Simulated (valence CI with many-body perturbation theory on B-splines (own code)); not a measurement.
Results of a calculation; reference values are marked as such.
## A CI+MBPT run for Cn LXXIV

Level of theory: valence CI with perturbative core correlation (CI+MBPT): three valence electrons over a frozen Dirac-Fock core [Kr], radial functions for each j: 9 s, 9 p, 10 d, 8 f, 5 g, 3 h, 1 i, with the one-electron correlation potential Σ1 (screened to all orders), the two-electron term Σ2, the three-electron term Σ3, Breit, model QED; selected single and double excitations, second order for the rest (own B-spline code, finite nucleus).

Command, and the settings that its task file holds:

```sh
python run_cv.py task.json out
```

```
atom Cn  Z=112  mass_number=285  rms_radius_fm=6.0716
core [Kr]
valence 4d3
avg = 1
basis = L
breit = 1
cap = 40000
capref = 1200
cscale = 1
de = 0.0
dress = 0
eps = 2e-08
h = 0.27
hh = 1
l2 = 3
lcore = 6
maxit = 60
n2 = 5
natural = 1
nlev = 60
nno = [6, 6, 7, 6, 4, 3, 1]
nroot = 26
nsp = [3, 3, 3, 2, 1, 0, 0]
pt2 = 1
qed = 1
rpa = 1
s1 = 1
s2 = 1
s3 = 1
screen = 1
tol = 2e-05
```

It took 53 s on 1 thread of Arm Neoverse V1, on a shared host.

Log. The first blocks belong to the next ion, which gives the ionisation energy. Fields: 2J, parity (1 odd), roots, reference size, generating configurations, candidates as configurations/state functions, variational space P, stored matrix elements, Davidson steps; e2 is the range of second-order energies in hartree. The first line gives the box (bohr), its intervals, the orbitals and the steps of their self-consistent field. Window is the range of levels sought, series limit the energy at which the first omitted orbital would enter, core excitation an estimate of the first excitation out of the core, left out the lowest levels not solved, and shifts from estimates the range by which levels moved from their first estimate, all in cm⁻¹.

```
rmax 2.0 intervals 55 orbitals 81 references ['4d3', '4d2 4f', '4d 4f2', '4f3', '4d2 5s'] scf 2 t 1.3
2J=4 par=0 roots 2 ref 43 generators 2 cand 1141/1141 P 772/772 nnz 0 it 0
2J=4 par=0 roots 2 ref 43 generators 3 cand 412/412 P 964/964 nnz 0 it 0
   second order: generators 5 cand 220/220 e2 -0.00000 -0.00000
2J=0 par=0 roots 2 ref 13 generators 3 cand 348/348 P 316/316 nnz 0 it 0
2J=0 par=0 roots 2 ref 13 generators 4 cand 45/45 P 340/340 nnz 0 it 0
   second order: generators 4 cand 21/21 e2 -0.00000 -0.00000
reference levels 721, estimated 16, window 2024666 1/cm; series limit 28101165, core excitation 2530833
2J=3 par=0 roots 3 ref 70 generators 3 cand 2122/4997 P 1546/4116 nnz 4.6e+06 it 4
2J=3 par=0 roots 3 ref 70 generators 7 cand 4459/11289 P 2100/5510 nnz 7.7e+06 it 4
   second order: generators 9 cand 3905/9895 e2 -0.00001 -0.00001
2J=5 par=0 roots 3 ref 84 generators 2 cand 2443/6857 P 1553/4909 nnz 6.5e+06 it 4
2J=5 par=0 roots 3 ref 84 generators 6 cand 4756/14744 P 2080/6588 nnz 1.1e+07 it 5
   second order: generators 8 cand 4229/13065 e2 -0.00002 -0.00001
2J=9 par=0 roots 2 ref 70 generators 3 cand 2080/6095 P 1597/4907 nnz 6.5e+06 it 4
2J=9 par=0 roots 2 ref 70 generators 5 cand 4345/14258 P 2048/6384 nnz 1.1e+07 it 4
   second order: generators 8 cand 3894/12781 e2 -0.00001 -0.00001
2J=7 par=0 roots 2 ref 81 generators 2 cand 2412/7103 P 1517/4848 nnz 6.4e+06 it 4
2J=7 par=0 roots 2 ref 81 generators 5 cand 4756/15894 P 2076/6640 nnz 1.1e+07 it 4
   second order: generators 7 cand 4197/14102 e2 -0.00002 -0.00001
2J=1 par=0 roots 2 ref 40 generators 2 cand 1530/2415 P 1522/2509 nnz 1.7e+06 it 3
2J=1 par=0 roots 2 ref 40 generators 5 cand 3636/5962 P 2037/3354 nnz 2.8e+06 it 4
   second order: generators 7 cand 3121/5117 e2 -0.00001 -0.00001
left out: unestimated 3851907, estimated 2615087, shifts from estimates -4 to 6
operators 3.7
```

The Davidson iterations converged.

No measured spectrum was set against this ion. As an estimate, large intervals hold to a few tenths of a per cent, small ones and those within an open d or f shell to about a per cent. The list stops below the first excitations out of the core. Only levels of the ground parity were solved; by the run's estimate the other parity begins above the list, which can be wrong where configurations are misplaced. The start configuration was taken from a lighter ion of the sequence.

* Valence energy: -638.6412 hartree
* Ionisation energy: 5688.2 eV
* Reference configurations for the orbitals: 4d3, 4d2 4f, 4d 4f2, 4f3, 4d2 5s
* Radial orbitals: 81
* Box radius: 2.018 bohr
* Largest variational space: 6640
* Lowest levels: (4d3/2^3) J=3/2 0.00, (4d3/2^2 4d5/2) J=5/2 [a] 153.99, (4d3/2^2 4d5/2) J=3/2 157.66, (4d3/2^2 4d5/2) J=9/2 161.01, (4d3/2^2 4d5/2) J=7/2 161.65, (4d3/2^2 4d5/2) J=1/2 161.66, (4d3/2^2 4d5/2) J=5/2 [b] 178.98 eV

Levels are named by their leading jj configuration (3d3/2^4 stands for four electrons in 3d with j = 3/2), which in mixed levels can hold well under half, so a name can repeat and another be missing. Letters in brackets count levels of one name in rising energy.
